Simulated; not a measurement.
The numbers below are computed, except where a source is named.
Species: Te II. Configuration: [Kr] 4d10 5s1.75 5p3.25 (fractional occupations, a model configuration). Level of theory: scalar-relativistic Kohn-Sham, BLYP, spin-unpolarised, spherical densities, point nucleus (a radial shooting solver on a logarithmic mesh with Libxc functionals).

X-ray form factor f0, the Fourier transform of the density (f0(0) = 51):

sin(theta)/lambda (1/angstrom)  f0 (electrons)
0.05                                    50.111
0.1                                     47.794
0.15                                    44.783
0.2                                     41.686
0.25                                    38.780
0.3                                     36.120
0.4                                     31.426
0.5                                     27.466
0.6                                     24.246
0.8                                     19.795
1                                       16.975
1.25                                    14.212
1.5                                     11.714
2                                        7.919

Run time: the calculation behind this needed 0.14 s of wall time on one thread (processor not recorded).
